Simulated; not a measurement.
Reactions of `CSB[TeH]`.

Program: an electronic-structure code. Geometries: PBE0-D4/def2-TZVP. ΔE: electronic, gas phase. CCSD(T)/CBS is the MP2 limit (def2-TZVPP, def2-QZVPP) plus CCSD(T) − MP2 in def2-TZVPP, frozen cores. This one scheme is used for every species. DFT in def2-TZVPP. Elements past krypton have def2 core potentials. For Ge, In, Te outer-core shells are correlated without core-valence functions, which leaves a few kJ/mol of doubt a bond. Scalar relativity is left out up to krypton. One conformer a species, not always the lowest.

```tsv
reaction	CCSD(T)/CBS(def2) (kJ/mol)
`CSB[TeH]` + `[OH][GeH3]` → `[OH][GeH2][TeH]` + `BSC`	-13
`CSB[TeH]` + SiH₄ → `CSB[SiH3]` + H₂Te	71
`CSB[TeH]` + `[InH3]` → `[InH2][BH][TeH]` + CH₃SH	?
`CSB[TeH]` + `O=C[SiH](O)O` → `O=CB[TeH]` + `CS[SiH](O)O`	10
`CSB[TeH]` + H₂ → `B[TeH]` + CH₃SH	68
`CSB[TeH]` + `C[CH2][AlH2]` → `C[CH2][AlH][TeH]` + `BSC`	?
`CSB[TeH]` + `[CH3][GeH3]` → `[CH3][GeH2][TeH]` + `BSC`	-11
`CSB[TeH]` + `N=C[SiH3]` → `N=C([SiH3])[TeH]` + `BSC`	68
`CSB[TeH]` + PH₃ → `P[TeH]` + `BSC`	28
`CSB[TeH]` + H₂O → `OB[TeH]` + CH₃SH	?
```

Q: Fill in the missing values. (Estimate.)

A: The calculation gave: `CSB[TeH]` + `[InH3]` → `[InH2][BH][TeH]` + CH₃SH: +73.4 kJ/mol; `CSB[TeH]` + `C[CH2][AlH2]` → `C[CH2][AlH][TeH]` + `BSC`: -77.3 kJ/mol; `CSB[TeH]` + H₂O → `OB[TeH]` + CH₃SH: -23.0 kJ/mol.

Largest T1 diagnostic: 0.017, for `O=CB[TeH]`.

Wall-clock times of runs on species here (2 to 11 atoms): PBE0-D4/def2-TZVPP single point (25 runs), 0.05 to 6.5 s each; PBE0-D4/def2-TZVP vibrational analysis (22 runs), 0.15 s to 3.2 min each. They ran on 2 to 4 threads of various Arm Neoverse and Intel Xeon processors (where recorded). Some hosts were shared, so the times are rough. The program was a development build.
